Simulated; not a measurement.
As+, 32 electrons, occupied as [Ar] 3d10 4s2 4p2.

All-electron calculation, Dirac Kohn-Sham, LDA (Slater exchange, Perdew-Wang correlation), spin-unpolarised, spherical densities, point nucleus; open shells are shared between the two j in proportion to 2j + 1. Program: a radial shooting solver on a logarithmic mesh with Libxc functionals.

Energy parts (eV):
total: -61430.576
kinetic: 62794.239
electron-nucleus: -148068.636
Hartree: 26029.558
exchange-correlation: -2185.737

Orbitals (lengths in bohr, moments of r in powers of bohr; r(max) is where P^2 peaks; r(90%) holds 90 % of the orbital's charge):
1s1/2: occ. 2; eigenvalue (eV) -11705.01; r(90%) 0.0814; <r^4> 0.00002008; <r^2> 0.002793; r(max) 0.02977
2s1/2: occ. 2; eigenvalue (eV) -1493.537; r(90%) 0.314; <r^4> 0.004092; <r^2> 0.04858; r(max) 0.1704
2p1/2: occ. 2; eigenvalue (eV) -1336.824; r(90%) 0.286; <r^4> 0.002846; <r^2> 0.03752; r(max) 0.1342
2p3/2: occ. 4; eigenvalue (eV) -1300.335; r(90%) 0.291; <r^4> 0.003051; <r^2> 0.03900; r(max) 0.1373
3s1/2: occ. 2; eigenvalue (eV) -199.2410; r(90%) 0.896; <r^4> 0.2762; <r^2> 0.4143; r(max) 0.5223
3p1/2: occ. 2; eigenvalue (eV) -146.5774; r(90%) 0.938; <r^4> 0.3325; <r^2> 0.4387; r(max) 0.5153
3p3/2: occ. 4; eigenvalue (eV) -141.5409; r(90%) 0.954; <r^4> 0.3564; <r^2> 0.4542; r(max) 0.5239
3d3/2: occ. 4; eigenvalue (eV) -51.1039; r(90%) 1.13; <r^4> 0.7755; <r^2> 0.5761; r(max) 0.4734
3d5/2: occ. 6; eigenvalue (eV) -50.3725; r(90%) 1.14; <r^4> 0.7983; <r^2> 0.5843; r(max) 0.4762
4s1/2: occ. 2; eigenvalue (eV) -23.6001; r(90%) 2.78; <r^4> 25.63; <r^2> 3.997; r(max) 1.587
4p1/2: occ. 0.666667; eigenvalue (eV) -13.7712; r(90%) 3.47; <r^4> 61.18; <r^2> 6.011; r(max) 1.869
4p3/2: occ. 1.33333; eigenvalue (eV) -13.4255; r(90%) 3.52; <r^4> 65.24; <r^2> 6.213; r(max) 1.902

The highest occupied level is 4p3/2 at -13.425 eV. The density falls to 0.001 e/bohr^3 at r = 3.95 bohr.

Cost: the calculation behind this took 0.15 s of wall time on one thread (processor not recorded).
